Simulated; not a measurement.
Consider the hydrogenolysis of a C–Al bond: `CO[CH](C)[AlH2]` + H₂ → `CCOC` + `[AlH3]`.

Computed with an electronic-structure code on PBE0-D4/def2-TZVP structures; ΔE is electronic, products minus reactants. CBS: MP2 limit from def2 TZ/QZ plus the TZ coupled-cluster correction, frozen cores. This one scheme is used for every species. Functionals use def2-TZVPP. B3LYP here is the variant with VWN-RPA as its local correlation; programs differ in this. HSE06 is defined as in plane-wave codes. One conformer a species, not always the lowest.

| level | ΔE (kJ/mol) | difference from CCSD(T)/CBS |
| --- | --- | --- |
| LDA (SPW92) | -41.4 | 10.1 |
| PBE-D4 | -42.0 | 9.5 |
| revPBE-D4 | -39.4 | 12.1 |
| B3LYP-D4 | -51.8 | -0.3 |
| r2SCANh-D4 | -50.0 | 1.5 |
| r2SCAN0-D4 | -53.7 | -2.2 |
| HSE06-D4 | -51.1 | 0.4 |
| BHLYP-D4 | -61.7 | -10.2 |
| CAM-B3LYP-D4 | -58.2 | -6.7 |
| ωB97X-V | -56.1 | -4.6 |
| ωB97M-V | -51.5 | 0.0 |
| PBE-QIDH | -57.1 | -5.6 |
| PBE | -49.2 | 2.3 |
| revPBE | -53.8 | -2.3 |
| BLYP | -58.3 | -6.8 |
| r2SCAN | -49.3 | 2.2 |
| PBE0 | -57.5 | -6.0 |
| B3LYP | -63.4 | -11.9 |
| r2SCANh | -52.1 | -0.6 |
| r2SCAN0 | -56.1 | -4.6 |
| HSE06 | -57.2 | -5.7 |
| BHLYP | -72.2 | -20.7 |
| CAM-B3LYP | -65.0 | -13.5 |
| LC-ωPBE | -60.1 | -8.6 |
| RPA@PBE/def2-TZVPP | -56.5 | -5.0 |
| HF/def2-SVP | -96.2 | -44.7 |
| MP2/def2-SVP | -60.5 | -9.0 |
| CCSD/def2-SVP | -69.8 | -18.3 |
| CCSD(T)/def2-SVP | -64.7 | -13.2 |
| HF/def2-TZVPP | -91.5 | -40.0 |
| MP2/def2-TZVPP | -49.9 | 1.6 |
| SCS-MP2/def2-TZVPP | -57.8 | -6.3 |
| CCSD/def2-TZVPP | -61.8 | -10.3 |
| CCSD(T)/def2-TZVPP | -54.8 | -3.3 |
| HF/def2-QZVPP | -91.5 | -40.0 |
| MP2/def2-QZVPP | -48.0 | 3.5 |
| SCS-MP2/def2-QZVPP | -56.1 | -4.6 |
| HF/CBS(def2) | -91.5 | -40.0 |
| MP2/CBS(def2) | -46.6 | 4.9 |
| CCSD/CBS(def2) | -58.5 | -7.0 |
| CCSD(T)/CBS | -51.5 | 0 |

Largest T1 diagnostic among the species: 0.011.

At CCSD(T), def2-SVP lies −13.2 kJ/mol from the extrapolated value and def2-TZVPP −3.3 kJ/mol. Leaving LDA and LC-ωPBE aside and taking each functional with its dispersion term where it has one, the values, not all of them listed here, spread over 25.7 kJ/mol, from B97M-V to revPBE-D4. LDA lies +7.8 kJ/mol from PBE without D4.

CCSD(T)/CBS has its own doubt, a few kJ/mol and more with outer-core shells, so smaller differences from it don't rank the levels.

Wall-clock times of runs on species here (2 to 14 atoms): revPBE-D4/def2-TZVPP single point (4 runs), 0.1 to 3.7 s each; CAM-B3LYP-D4/def2-TZVPP single point (4 runs), 0.1 to 6 s each; B3LYP-D4/def2-TZVPP single point (4 runs), 0.1 to 8 s each; B97M-V/def2-TZVPP single point (4 runs), 0.15 to 16 s each; wB97M-V/def2-TZVPP single point (4 runs), 0.15 to 17 s each; PBE0-D4/def2-TZVP vibrational analysis (4 runs), 0.15 s to 5.2 min each. They ran on 2 to 4 threads of Intel Xeon Platinum 8581C (where recorded). Some hosts were shared with other jobs. The program was a development build.
